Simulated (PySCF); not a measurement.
C₄H₁₂O₃Si, SMILES CCO[SiH](OC)OC (GFN2-xTB optimised geometry):

```
20

Si    -0.312    -0.361     0.000
O     -0.880    -1.167     1.284
C     -0.848    -2.549     1.499
O     -0.894    -1.096    -1.319
C     -0.836    -0.655    -2.644
O     -0.879     1.151     0.000
C     -0.723     2.165     0.955
C     -1.510     1.882     2.225
H      1.155    -0.361     0.000
H      0.162    -2.866     1.774
H     -1.533    -2.776     2.317
H     -1.155    -3.088     0.602
H     -1.118     0.396    -2.716
H      0.175    -0.777    -3.041
H     -1.530    -1.261    -3.229
H     -1.077     3.088     0.483
H      0.341     2.280     1.193
H     -1.176     0.940     2.651
H     -2.568     1.798     1.993
H     -1.362     2.683     2.944
```

Computed with PySCF with B3LYP/def2-SVP.

Q: What are the frontier orbital energies and the dipole moment?

A: HOMO-2 -7.82 eV, HOMO-1 -7.77 eV, HOMO -7.72 eV, LUMO 1.68 eV, LUMO+1 1.84 eV; dipole moment 0.62 D.

On the same geometry PySCF 2.14.0 with PBE/def2-SVP gives HOMO-2 -6.49 eV, HOMO-1 -6.42 eV, HOMO -6.40 eV, LUMO 1.06 eV, LUMO+1 1.23 eV; dipole moment 0.51 D.

Meta-Löwdin charges at B3LYP/def2-SVP: Si1 1.34, O2 -0.61, C3 -0.06, O4 -0.61, C5 -0.06, O6 -0.62, C7 0.06, C8 -0.29, H9 -0.19, H10 0.09, H11 0.10, H12 0.09, H13 0.09, H14 0.09, H15 0.10, H16 0.09, H17 0.08, H18 0.11, H19 0.10, H20 0.09.
